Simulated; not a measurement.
Input:

```yaml
crystal:
  periodic: [false, false, false]
  atoms:
    - { symbol: O, position_ang: [-1.5766, 1.2415, 1.1354] }
    - { symbol: Si, position_ang: [-0.665, 0.8191, -0.1271] }
    - { symbol: C, position_ang: [-0.3185, -0.9748, -0.3268] }
    - { symbol: C, position_ang: [1.259, -0.4909, -0.2157] }
    - { symbol: O, position_ang: [0.9229, 0.7965, 0.3581] }
    - { symbol: H, position_ang: [-1.1522, 1.4827, 1.9499] }
    - { symbol: H, position_ang: [-2.40683, 1.31842, 0.60164] }
    - { symbol: H, position_ang: [-0.5132, -1.43, -1.2682] }
    - { symbol: H, position_ang: [-0.6045, -1.5928, 0.5593] }
    - { symbol: H, position_ang: [1.7134, -0.4089, -1.1508] }
    - { symbol: H, position_ang: [1.8037, -1.1163, 0.4652] }
basis:
  gaussian: { orbitals: def2-SVP }
hamiltonian:
  xc: pbe
  dispersion: d4
relax:
  f_tol: 0.02
  max_steps: 50
output:
  orbitals: {}
```

Command:

```bash
$ dft run input.yaml --threads 2 --pin off --max-ram 3072MiB --backend cpu --events-out ev --progress --plain --runs-dir out
```

Hardware: 2 threads of Arm Neoverse V1 (shared host).

Roughly how long does this run take, and how much memory?

42 s, with a peak of 0.14 GiB, for 17 ionic steps.
